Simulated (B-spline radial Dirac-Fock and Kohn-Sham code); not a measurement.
Radiative decay of the 3p3/2 hole in Th⁷⁺

System: the Th⁷⁺ ion, 1s2 2s2 2p6 3s2 3p6 3d10 4s2 4p6 4d10 4f14 5s2 5p6 5d10 6s2 6p3.

Method: one-electron (LDA, Dirac) transition rates at Dirac-Fock energies. Computed with a B-spline atomic structure program.

```tsv
line	multipole	energy (eV)	width (meV)	share (%)
M3-M4	E1	560.5	0.154	0.126
M3-M5	E1	719.2	3.12	2.55
M3-N1	E1	2717.9	18.5	15.1
M3-N2	E2	2876.8	0.0607	0.0496
M3-N3	E2	3080.6	0.0511	0.0417
M3-N4	E1	3335.3	9.00	7.35
Mγ	E1	3373.0	68.0	55.5
M3-N6	E2	3709.4	0.155	0.126
M3-N7	E2	3718.7	0.919	0.751
M3-O1	E1	3757.4	4.63	3.78
M3-O4	E1	3962.5	1.92	1.57
M3-O5	E1	3969.4	14.8	12.1
M3-P1	E1	4020.4	1.12	0.912
```

The listed lines hold 100.0 % of the radiative rate. The radiative width is 0.122 eV in the length form and 0.122 eV in the velocity form; the two differ because the transition energies are not eigenvalue differences of the potential that gave the orbitals.
